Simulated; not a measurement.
Calculated with an electronic-structure code (gas phase, PBE0-D4/def2-TZVP geometries, no zero-point term in ΔE). CBS: MP2 limit from def2 TZ/QZ plus the TZ coupled-cluster correction, frozen cores. This one scheme is used for every species. Functionals use def2-TZVPP. Scalar relativity is left out up to krypton.

Consider the cleavage of the Zn–Si bond: `[AlH2][SiH2][ZnH]` + CH₃SH → `C[S][ZnH]` + `[AlH2][SiH3]`.

| level | ΔE (kcal/mol) |
| --- | --- |
| PBE-D4 | -8.8 |
| BLYP-D4 | -10.6 |
| r2SCANh-D4 | -10.8 |
| CCSD(T)/def2-TZVPP | -10.9 |

(1) What does CCSD(T)/CBS give? (Best estimate.)

Largest T1 diagnostic among the species: 0.015.

## Answers

(1) Computed: -11.8 kcal/mol. The listed levels differ from it by 3.0, 1.2, 1.0, 0.9 kcal/mol.

From PBE to PBE0 (25 % exact exchange), in def2-TZVPP and without D4, ΔE moves by −0.8 kcal/mol. At CCSD(T), def2-SVP lies +2.6 kcal/mol from the extrapolated value and def2-TZVPP +0.9 kcal/mol. Leaving LDA and LC-ωPBE aside and taking each functional with its dispersion term where it has one, the values, not all of them listed here, spread over 3.3 kcal/mol, from BHLYP-D4 to PBE-D4.

Wall times of runs on species here (6 to 8 atoms): CCSD(T)/def2-SVP single point (2 runs), 0.2 to 0.96 s each; PBE0-D4/def2-TZVP vibrational analysis (4 runs), 7.5 to 93 s each. They ran on 2 to 4 threads of various AMD EPYC, Arm Neoverse and Intel Xeon processors (where recorded). Some hosts were shared with other jobs. The program was a development build.
